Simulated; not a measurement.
The gradient vanishes at this geometry of CH6F2Si2.

```xyz
11

F     -0.0980    -1.8842     0.2913
C     -0.0388    -0.6221    -0.3210
F     -0.0728    -0.8562    -1.7050
Si     1.6751     0.1661     0.1070
Si    -1.6431     0.3469     0.1575
H      1.7743     1.4841    -0.5876
H      1.7453     0.3658     1.5850
H      2.7472    -0.7619    -0.3563
H     -2.8233    -0.4602    -0.2678
H     -1.6213     1.6673    -0.5392
H     -1.6444     0.5543     1.6361
```
Charge 0, spin multiplicity 1.

**Question.** Minimum or saddle, according to PBE/def2-TZVP, restricted as run?

**Answer.** Minimum. Harmonic wavenumbers (cm⁻¹): 94, 129, 134, 192, 212, 281, 364, 499, 518, 571, 629, 643 (the lowest ones).
